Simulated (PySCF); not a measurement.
Isomers of C8H8O. Method used: PySCF 2.14.0, PBE0-D3(BJ)/def2-SVP geometry optimisation, gas phase. One conformer each; no zero-point energy, no entropy. No frequencies were run at this level. Point groups hold within 0.08 Å.

Question: Rank from lowest to highest electronic energy at this level (kcal/mol).
A. `Cc1cccccc1=O`
B. `[O:1]=[CH:2][CH2:3][c:4]1[cH:5][cH:6][cH:7][cH:8][cH:9]1` with O1–C2–C3–C4 -125°, C2–C3–C4–C5 -99°

Answer: B (0.0), A (15.5).

| SMILES | E (Eh) | E rel (kcal/mol) | dipole (D) | point group | A, B, C (MHz) |
| --- | --- | --- | --- | --- | --- |
| O=CCc1ccccc1 | -384.16790 | 0.0 | 2.62 | C1 | 4092, 980.6, 857.4 |
| Cc1cccccc1=O | -384.14318 | 15.5 | 3.71 | near Cs | 2657, 1617, 1012 |

How do the relative energies change in single points at PBE0/pcSseg-1 (no added dispersion term) on the same geometries?

```csv
SMILES,PBE0-D3(BJ)/def2-SVP (kcal/mol),PBE0/pcSseg-1 (kcal/mol),shift
O=CCc1ccccc1,0.0,0.0,0.0
Cc1cccccc1=O,15.5,15.3,-0.2
```

Each column counts from its own lowest isomer. The order is unchanged; the largest shift is 0.2 kcal/mol.

Wall times with 17 atoms in the input: PBE0/pcSseg-1 NMR shielding (2 runs), 25 to 28 s each; PBE0-D3(BJ)/def2-SVP geometry optimisation (2 runs), 62 s to 2.5 min each. They ran on one thread (processor not recorded). Each time covers all that its run computed.
